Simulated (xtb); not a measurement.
xtb input:

```bash
xtb mol.xyz --gfn 2 --sp --chrg 0 --uhf 2
```
mol.xyz:
```
1

Ce     0.00000000     0.00000000     0.00000000
```

**Question.** What final total energy does it print?

**Answer.** -0.89951 Eh (GFN2-xTB). GFN2-xTB keeps cerium's 4f electron in the core and treats only three valence electrons, so despite `--uhf 2` this is not a valence triplet: the 6s orbital is doubly occupied and one electron is spread evenly over the five 5d orbitals (0.2 each).
